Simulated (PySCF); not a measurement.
Dipole moment and polarisability of `CC(=O)/P=P\C(F)(F)F`

Species: C3H3F3OP2.
Cartesian coordinates in Å at the GFN2-xTB level; atoms count from 1:
```
atom  x, y, z in Å
C1    -1.8510   -0.3291    0.5917
C2    -0.9907    0.5006   -0.3040
O3    -0.7834    1.6749   -0.2091
P4    -0.3281   -0.4123   -1.8265
P5     1.6682   -0.6175   -1.5502
C6     2.0305    0.0778    0.1979
F7     3.2329   -0.3578    0.5969
F8     1.1571   -0.3301    1.1389
F9     2.0655    1.4108    0.2351
H10   -1.3118   -1.2191    0.9118
H11   -2.7268   -0.6484    0.0271
H12   -2.1612    0.2496    1.4585
```

Level: B3LYP/def2-SVPD (PySCF), static field, nuclei fixed, core orbitals frozen in the response. The polarisability tensor in these axes (au):

```
x   116.69  -5.03  -4.07
y    -5.03  79.34   7.98
z    -4.07   7.98  88.91
```

Question: Give the principal values, the mean and the anisotropy Δα = √{½[(α1 − α2)² + (α2 − α3)² + (α1 − α3)²]}.

Answer: Principal values 74.68, 91.98 and 118.28 au; mean 94.98 au = 14.07 Å³ = 15.66 × 10⁻⁴⁰ C²·m²/J; Δα = 38.03 au (40 % of the mean).

Question: What is the dipole moment, and where does it point?

Answer: (-2.09, -2.25, -0.23) D, 3.08 D in size, pointing from the negative to the positive side. Measured along this direction, the outermost atoms are F9 at the negative end and H11 at the positive end.

Question: What are the principal values of the traceless quadrupole moment, Θ = ½Σq(3rr − r²1), about the centre of nuclear charge?

Answer: -8.10, -2.13, 10.23 D·Å. The values depend on the origin, since the dipole doesn't vanish. The electronic extent ⟨r²⟩ about the same centre is 1457 bohr², a root-mean-square distance of 2.18 Å for the 86 electrons.

Question: What would n − 1 = 2πNα be for an ideal gas of these molecules at 400 K and 1 atm, electronic part alone?

Answer: N = p/kT = 1.8347 × 10¹⁹ cm⁻³, so n − 1 = 2π × N × 14.07 × 10⁻²⁴ cm³ = 1623 × 10⁻⁶ at long wavelengths.

Question: Find the Langevin capture rate constant for H3+ (3.023 u) meeting this molecule (173.961 u), k = 2.342 × 10⁻⁹ cm³/s × √(α in Å³ / reduced mass in u).

Answer: The reduced mass is 2.97 u, so k = 5.10 × 10⁻⁹ cm³/s. The formula leaves out the permanent dipole, which adds to the capture rate.

Question: Molar refractivity from α?

Answer: Lorentz–Lorenz: R = (4π/3)N_A α = 2.5225 cm³/(mol·Å³) × 14.07 Å³ = 35.5 cm³/mol, in the limit of long wavelengths.

Question: Form Σ f/ω² (atomic units) for the 8 lowest TDDFT singlets, given as eV and f, and set it beside the mean polarisability, which is this sum over all singlets: 2.57, 0.0024; 3.70, 0.0002; 3.90, 0.0029; 4.32, 0.0839; 4.83, 0.0167; 5.25, 0.0156; 5.39, 0.0173; 5.86, 0.0095.

Answer: They add up to 5.34 au, 5.6 % of the 94.98 au; the largest single term is 3.32 au, from the state at 4.32 eV. Terms in order: 0.27, 0.01, 0.14, 3.32, 0.53, 0.42, 0.44, 0.20 au. Higher excitations give the rest. The strengths listed sum to 0.148.

One conformer (not necessarily the lowest) at the GFN2-xTB geometry, without solvent, vibrations or thermal averaging.

The TDDFT B3LYP/def2-SVPD run behind this (12 atoms in its input) took 1.9 min on one thread (processor not recorded).
